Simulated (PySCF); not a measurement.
C3H8OSi, SMILES C[SiH2]CC=O. Atoms are numbered in the order given.

```xyz
13

C      0.2454     2.5200     0.0000
Si    -0.4966     0.7851     0.0000
C      0.9187    -0.4911     0.0000
C      0.4493    -1.9234     0.0000
O     -0.7099    -2.2592     0.0000
H     -0.5471     3.2854     0.0000
H      0.8721     2.6843    -0.8917
H      0.8721     2.6843     0.8917
H     -1.3353     0.5926     1.2164
H     -1.3353     0.5926    -1.2164
H      1.5818    -0.3443    -0.8740
H      1.5818    -0.3443     0.8740
H      1.2604    -2.6999     0.0000
```
Charge 0, spin multiplicity 1.

Coordinates come from a B3LYP-D3(BJ)/def2-SVP optimisation. This is a generated structure with no PubChem entry under its InChIKey; it may be hypothetical. One conformer was computed; it need not be the lowest.

All values below come from PySCF with ωB97X/def2-TZVP.

ESP charges are fitted to the potential on shells at 1.4 to 2.0 van der Waals radii. Atomic charges (e):

```
atom  meta-Löwdin  Mulliken  ESP fit  Löwdin    IAO
----  -----------  --------  -------  ------  -----
C1          -0.59     -0.50    -0.86   -0.47  -0.72
Si2          0.68      0.32     0.75    0.30   0.84
C3          -0.49     -0.36    -0.42   -0.39  -0.61
C4           0.31      0.14     0.48   -0.31   0.29
O5          -0.39     -0.31    -0.47    0.12  -0.40
H6           0.13      0.14     0.21    0.13   0.16
H7           0.12      0.13     0.21    0.13   0.15
H8           0.12      0.13     0.21    0.13   0.15
H9          -0.11     -0.04    -0.16   -0.03  -0.14
H10         -0.11     -0.04    -0.16   -0.03  -0.14
H11          0.13      0.14     0.11    0.16   0.16
H12          0.13      0.14     0.11    0.16   0.16
H13          0.07      0.09     0.00    0.11   0.10
```

Computed Mayer and Wiberg (Löwdin basis) orders of the bonds:
```
bond     Mayer  Wiberg
-------  -----  ------
C1–Si2    0.97    1.22
Si2–C3    0.90    1.08
C3–C4     0.95    1.30
C4–O5     2.07    2.76
C1–H6     0.96    0.91
C1–H7     0.95    0.91
C1–H8     0.95    0.91
Si2–H9    0.98    0.92
Si2–H10   0.98    0.92
C3–H11    0.94    0.83
C3–H12    0.94    0.83
C4–H13    0.97    0.87
```
